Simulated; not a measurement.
Consider the ligand exchange at the Si–N bond: `C[SiH2]N` + `O[SiH2]F` → `C[SiH2]O[SiH2]F` + NH₃.

Isolated molecules relaxed with PBE0-D4/def2-TZVP; ΔE leaves out vibrations. CCSD(T)/CBS is the MP2 limit (def2-TZVPP, def2-QZVPP) plus CCSD(T) − MP2 in def2-TZVPP, frozen cores. This one scheme is used for every species. DFT in def2-TZVPP. B3LYP here is the variant with VWN-RPA as its local correlation; programs differ in this. Each species was taken in one conformer, which may not be the lowest.

```
             level  ΔE (kJ/mol)  difference from CCSD(T)/CBS
            PBE-D4        -59.8                          8.0
          B3LYP-D4        -69.4                         -1.6
        r2SCANh-D4        -66.5                          1.3
      CAM-B3LYP-D4        -68.9                         -1.1
           ωB97X-V        -65.8                          2.0
            B2PLYP        -66.4                          1.4
               PBE        -56.7                         11.1
            revPBE        -56.9                         10.9
              PBE0        -59.8                          8.0
         CAM-B3LYP        -65.4                          2.4
     HF/def2-TZVPP        -74.7                         -6.9
    MP2/def2-TZVPP        -66.8                          1.0
SCS-MP2/def2-TZVPP        -68.8                         -1.0
     HF/def2-QZVPP        -76.2                         -8.4
      HF/CBS(def2)        -76.4                         -8.6
     MP2/CBS(def2)        -66.9                          0.9
       CCSD(T)/CBS        -67.8                            0
```

Largest T1 diagnostic among the species: 0.011.

The D4 term adds −4.9 kJ/mol with B3LYP and −3.1 kJ/mol with PBE0; it sums over pairs of atoms, weighted by their polarisabilities, and B3LYP, whose exchange is more repulsive, gets the larger term. In def2-TZVPP, CCSD(T) changes the Hartree–Fock value by +7.1 kJ/mol (the triples alone add +1.0 kJ/mol) and MP2 changes it by +8.0 kJ/mol.

CCSD(T)/CBS has its own doubt, a few kJ/mol and more with outer-core shells, so smaller differences from it don't rank the levels.

Wall times of runs on species here (4 to 12 atoms): PBE0-D4/def2-TZVPP single point (4 runs), 0.46 to 6 s each on 2 to 4 threads; CAM-B3LYP-D4/def2-TZVPP single point (4 runs), 0.56 to 7 s each on 2 to 4 threads; r2SCANh-D4/def2-TZVPP single point (4 runs), 1.2 to 10 s each on 2 to 4 threads; CCSD(T)/def2-QZVPP single point, 10 s on 2 threads; MP2/def2-QZVPP single point (3 runs), 7.5 to 42 s each on 2 to 4 threads; PBE0-D4/def2-TZVP vibrational analysis (4 runs), 7.5 s to 4.7 min each on 2 to 4 threads. They ran on AMD EPYC 7R13 or Arm Neoverse N1 (where recorded). Some hosts were shared, so the times are rough. The program was a development build.
